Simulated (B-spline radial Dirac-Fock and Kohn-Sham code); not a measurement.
Bi⁵⁸⁺: K-LL lines in intermediate coupling

System: the Bi⁵⁸⁺ ion, [Ar] 3d7.

The computed values come from an atomic code on a B-spline grid: Dirac-Fock ΔSCF + Breit + QED. The two-hole levels come from diagonalising the Coulomb interaction among the jj configurations; intensities are independent-particle Coulomb rates. Kinetic energies are from the vacuum level. Electron correlation is not included. Open outer shells are spectators and are not coupled to the holes. The rates lack the Breit term, which in heavy atoms raises K-L1L1 and K-L1L2. Labels follow the leading weight; the literature often keeps the label of the LS limit.

```
kinetic energy (eV)  J  leading jj holes (weight)  leading LS term (weight)  intensity (%)
            53741.1  0                L1L1 (1.00)                ¹S0 (1.00)           13.5
            54398.6  1                L1L2 (1.00)                ³P1 (0.64)           18.8
            54447.2  0                L1L2 (1.00)                ³P0 (1.00)            2.9
            54976.9  0                L2L2 (1.00)                ³P0 (0.66)            2.5
            56692.0  1                L1L3 (1.00)                ¹P1 (0.64)           11.6
            56787.2  2                L1L3 (1.00)                ³P2 (1.00)            3.1
            57339.7  2                L2L3 (1.00)                ¹D2 (0.68)           34.9
            57369.1  1                L2L3 (1.00)                ³P1 (1.00)            0.2
            59633.5  0                L3L3 (1.00)                ¹S0 (0.66)            1.4
            59692.0  2                L3L3 (1.00)                ³P2 (0.68)           11.1
```

The strongest line, by its leading LS label ¹D2, lies at 57339.7 eV. The mean weight of the leading component is 1.00 in jj and 0.79 in LS coupling, so jj labels describe these levels better.
